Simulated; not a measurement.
The numbers below are computed, except where a source is named.
Problem. Orbital eigenvalues (eV) of the polonium ion Po+, [Hg] 6p3, of relativity; Dirac values are averaged over j with weights 2j + 1. Spin-unpolarised spherical Kohn-Sham, PBE, point nucleus unless stated (finite: rms radius 5.5628 fm), a radial shooting solver on a logarithmic mesh with Libxc functionals. A level marked "c x" has the speed of light scaled by that factor and shares open shells by 2j + 1; other Dirac levels either fill j = l - 1/2 first or share by 2j + 1.

| shell | non-rel. |
|---|---|
| 3s | -3405.6 |
| 3p | -3162.7 |
| 3d | -2709.3 |
| 4s | -783.11 |
| 4p | -675.33 |
| 4d | -475.90 |
| 4f | -204.19 |
| 5s | -145.26 |
| 5p | -107.87 |
| 5d | -46.024 |
| 6s | -20.902 |
| 6p | -12.981 |

Give the values at the level "Dirac, 2j+1 shares, finite nucleus".

Solution. 
shell  Dirac, 2j+1 shares, finite nucleus  change of magnitude (%)
3s                                -4079.7                   +19.80
3p                                -3419.4                    +8.12
3d                                -2684.9                    -0.90
4s                                -955.20                   +21.98
4p                                -735.82                    +8.96
4d                                -466.09                    -2.06
4f                                -180.95                   -11.38
5s                                -179.67                   +23.68
5p                                -116.44                    +7.95
5d                                -41.600                    -9.61
6s                                -24.857                   +18.93
6p                                -13.152                    +1.32

Time and hardware: of two timed runs behind this, the shorter took 0.17 s of wall time and the longer 0.23 s, on one thread of Arm Neoverse N1. The hosts were shared with other jobs.
